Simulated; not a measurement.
Reactions of `CCC#CCCCCC`.

Gas-phase electronic energies from the program, PBE0-D4/def2-TZVP geometries. CBS: MP2 limit from def2 TZ/QZ plus the TZ coupled-cluster correction, frozen cores. This one scheme is used for every species. DFT in def2-TZVPP. def2 core potentials past Kr. For Sn outer-core shells are correlated without core-valence functions, which leaves a few kJ/mol of doubt a bond. Each species was taken in one conformer, which may not be the lowest.

```json
{"reaction": "`CCC#CCCCCC` + H–F → `CCCCF` + `CC#CCC`", "CCSD(T)/CBS(def2) (kJ/mol)": "44"}
{"reaction": "`CCC#CCCCCC` + H₂ → `C#CCCCCC` + `CC`", "CCSD(T)/CBS(def2) (kJ/mol)": "-40"}
{"reaction": "`CCC#CCCCCC` + `[CH3][Sn]([OH])([Cl])[Cl]` → `CC[O][Sn]([CH3])([Cl])[Cl]` + `C#CCCCCC`", "CCSD(T)/CBS(def2) (kJ/mol)": "?"}
{"reaction": "`CCC#CCCCCC` + `[BH2][AlH2]` → `CCC[BH][AlH2]` + `CCC#CCC`", "CCSD(T)/CBS(def2) (kJ/mol)": "-37"}
```

(1) Fill in the missing values. (Best estimate.)

Largest T1 diagnostic: 0.012, for `CC[O][Sn]([CH3])([Cl])[Cl]`.

Results:

(1) Computed: `CCC#CCCCCC` + `[CH3][Sn]([OH])([Cl])[Cl]` → `CC[O][Sn]([CH3])([Cl])[Cl]` + `C#CCCCCC`: +59.3 kJ/mol.

Wall times of runs on species here: PBE0-D4/def2-TZVP vibrational analysis (10 runs), 0.15 s to 3.6 min each. They ran on 2 to 4 threads of various AMD EPYC, Arm Neoverse and Intel Xeon processors (where recorded), plus one NVIDIA H100 GPU for 2 of the runs. Some shared hosts and GPUs; development build.
